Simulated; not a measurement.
The numbers below are computed, except where a source is named.
Pd2+, configuration [Kr] 4d8. Code: a radial shooting solver on a logarithmic mesh with Libxc functionals. Model: scalar-relativistic Kohn-Sham, LDA (Slater exchange, Perdew-Zunger correlation), spin-unpolarised, spherical densities, finite nucleus; Fermi nuclear charge, rms radius 4.5318 fm.

Local quantities along the radius. ELF = 1/(1 + alpha^2) is the electron localisation function; alpha = (tau - tau_W)/tau_unif compares the Pauli kinetic energy density with that of the uniform gas; 4 pi r^2 rho is in e/bohr. tau is taken from the large components.

r (bohr)    ELF    alpha  4 pi r^2 rho
0.001089  0.999  0.02254         1.337
0.001452  1.000  0.02244         2.224
0.001937  0.999  0.02294         3.660
0.002604  0.999  0.02423         6.012
0.003473  0.999  0.02656         9.547
0.004632  0.999  0.03048         14.76
0.006178  0.999  0.03705         22.03
0.00824   0.998  0.04843         31.37
0.01108   0.995  0.07024         42.30
0.01478   0.987   0.1135         52.12
0.01971   0.957   0.2108         58.06
0.02629   0.833   0.4475         57.77
0.03506   0.517   0.9658         52.85
0.04676   0.314    1.476         50.49
0.06287   0.444    1.118         58.25
0.08385   0.704   0.6485         70.99
0.1118    0.747   0.5817         72.09
0.1492    0.479    1.044         57.33
0.1989    0.311    1.490         48.94
0.2675    0.626   0.7730         57.21
0.3567    0.773   0.5423         53.35
0.4758    0.507   0.9868         29.73
0.6346    0.190    2.066         16.00
0.8464    0.643   0.7458         17.00
1.138     0.742   0.5897         14.26
1.518     0.526   0.9497         7.251
2.024     0.220    1.885         2.509
2.7       0.054    4.201        0.6006
3.601     0.006    12.75       0.08339
4.842     0.000    70.95      0.004652

On this mesh the ELF has minima near r = 0.047, 0.20, 0.63 bohr, which separate the shells, and maxima near 0.097 (0.76), 0.36 (0.77), 0.98 (0.75).

Time and hardware: the run behind this took 0.14 s of wall time on one thread of Arm Neoverse N1. The host was shared, so the time is rough.
